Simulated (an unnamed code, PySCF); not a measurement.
System: potassium atom, K, charge 0, multiplicity 2.

Quantity: ionisation energy (to the singlet state of charge +1; each state is the SCF solution reached for its spin), in eV. Conventions: valence correlation only, UHF/UKS for unpaired electrons, spin-orbit terms neglected. Frozen are the shells of the preceding noble gas and the d and f shells that filled before the atom's block. The outer core of K, Ca and their heavier congeners is not correlated, a term that matters for these elements. Non-relativistic. CBS marks a two-point X^-3 extrapolation of the correlation energy; Hartree-Fock from the larger set.

```json
[
 {"level": "SVWN5/def2-TZVPD", "program": "unnamed code", "ionisation energy (eV)": "4.52"},
 {"level": "CAM-B3LYP/def2-TZVPD", "program": "unnamed code", "ionisation energy (eV)": "4.42"},
 {"level": "B2PLYP/def2-TZVPD", "program": "unnamed code", "ionisation energy (eV)": "4.26"},
 {"level": "MP2/CBS(def2-TZVPPD,def2-QZVPPD)", "program": "unnamed code", "ionisation energy (eV)": "4.01"},
 {"level": "RI-MP2/def2-QZVPPD", "program": "unnamed code", "ionisation energy (eV)": "4.01"},
 {"level": "CCSD(T)/def2-TZVPPD", "program": "unnamed code", "ionisation energy (eV)": "4.01"}
]
```

For comparison, minus the highest occupied orbital energy (PySCF): 3.59 eV at M06-2X/def2-TZVPD, 2.63 eV at TPSSh/def2-TZVPD, 4.02 eV at HF/def2-TZVPD.

The unnamed code is a first-principles code.
